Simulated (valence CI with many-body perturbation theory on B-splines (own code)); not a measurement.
# Mt⁶⁺: one-electron terms

Computed by relativistic CI+MBPT: three valence electrons over a frozen Dirac-Fock core [Rn] 5f14, radial functions for each j: 9 s, 9 p, 10 d, 8 f, 5 g, 3 h, 1 i, with the one-electron correlation potential Σ1 (screened to all orders), the two-electron term Σ2, the three-electron term Σ3, Breit, model QED; selected single and double excitations, second order for the rest, scaled by the run's own slope (own B-spline code, finite nucleus).

No measured levels were compared; by estimate terms of the open shell hold to 2 to 4 % of their energy, and close levels can change places; different configurations can be misplaced against each other by 1,000 to 8,000 cm⁻¹. Core correlation moves these levels by up to 18000 cm⁻¹, and in measured spectra 5 to 20 % of such shifts remained as error; rates that hang on mixing are uncertain with them. The start configuration was taken from a lighter ion of the sequence.

These are the spectroscopic orbitals of the CI (the correlating ones are not listed), shaped by the core and the other valence electrons. h is the expectation value of the core's Dirac-Fock operator, without the valence repulsion; Σ1 is computed up to l = 3 at one energy for each symmetry, that of its lowest orbital but kept below the first core excitation, so for empty shells it is not the orbital's own correlation shift; Breit and QED include the response of the core.

| Orbital | h (hartree) | Σ1 (cm⁻¹) | Breit (cm⁻¹) | QED (cm⁻¹) | ⟨r⟩ (bohr) |
| --- | --- | --- | --- | --- | --- |
| 7s1/2 | -3.5058 | -12588 | 598 | 634 | 2.114 |
| 8s1/2 | -2.0208 | -3423 | 223 | 226 | 3.762 |
| 9s1/2 | -1.3308 | -1589 | 115 | 118 | 5.764 |
| 7p1/2 | -3.0655 | -11357 | 855 | 77.7 | 2.345 |
| 8p1/2 | -1.8218 | -3403 | 340 | 31.0 | 4.095 |
| 9p1/2 | -1.2223 | -1651 | 178 | 17.0 | 6.202 |
| 7p3/2 | -2.7181 | -6922 | 249 | 75.9 | 2.679 |
| 8p3/2 | -1.6625 | -2399 | 108 | 32.9 | 4.511 |
| 9p3/2 | -1.1349 | -1237 | 77.9 | 18.7 | 6.688 |
| 6d3/2 | -3.9745 | -15190 | 386 | -195 | 1.565 |
| 7d3/2 | -2.1281 | -3420 | 137 | -37.0 | 3.288 |
| 8d3/2 | -1.376 | -1532 | 71.4 | -17.4 | 5.307 |
| 6d5/2 | -3.8501 | -12743 | 71.1 | -122 | 1.631 |
| 7d5/2 | -2.0792 | -3185 | 50.6 | -20.9 | 3.377 |
| 8d5/2 | -1.3508 | -1467 | 30.7 | -9.6 | 5.415 |
| 6f5/2 | -2.313 | -8647 | -60.5 | -46.6 | 2.620 |
| 7f5/2 | -1.468 | -3319 | -28.1 | -24.0 | 4.640 |
| 6f7/2 | -2.3007 | -7851 | -110 | -38.8 | 2.640 |
| 7f7/2 | -1.4604 | -2998 | -53.7 | -19.6 | 4.670 |
| 5g7/2 | -1.5958 |  | -20.2 | -4.2 | 3.696 |
| 5g9/2 | -1.5982 |  | -20.7 | -4.2 | 3.687 |

Among the shells of the start configuration 6d3, Σ1 is largest in size for 6d3/2, where it is 1.7 % of h.

Lowest root of each symmetry, sizes in configuration state functions:

| J | Parity | Roots | Reference | Variational | Second order | Change by selected CI (cm⁻¹) | Change by second order (cm⁻¹) |
| --- | --- | --- | --- | --- | --- | --- | --- |
| 1/2 | even | 6 | 44 | 7307 | 32257 | -3179 | -4 |
| 3/2 | even | 11 | 73 | 12241 | 66441 | -2917 | -3 |
| 5/2 | even | 11 | 80 | 13657 | 85677 | -2229 | -3 |
| 7/2 | even | 7 | 64 | 12574 | 87514 | -2994 | -5 |
| 9/2 | even | 6 | 47 | 11387 | 78809 | -3679 | -6 |
| 11/2 | even | 1 | 25 | 5276 | 53394 | -4460 | -11 |
| 1/2 | odd | 6 | 37 | 7886 | 33766 | -3585 | -4 |
| 3/2 | odd | 10 | 63 | 13189 | 60973 | -3019 | -4 |
| 5/2 | odd | 8 | 69 | 14599 | 84052 | -2225 | -3 |
| 7/2 | odd | 7 | 62 | 14531 | 87160 | -2448 | -5 |
| 9/2 | odd | 4 | 44 | 12208 | 80575 | -3438 | -8 |
| 11/2 | odd | 1 | 26 | 7475 | 62729 | -3307 | -10 |

The calculation behind this took 2.9 min on one thread of Intel Xeon at 2.3 GHz. The host was shared with other jobs, which can slow a run.
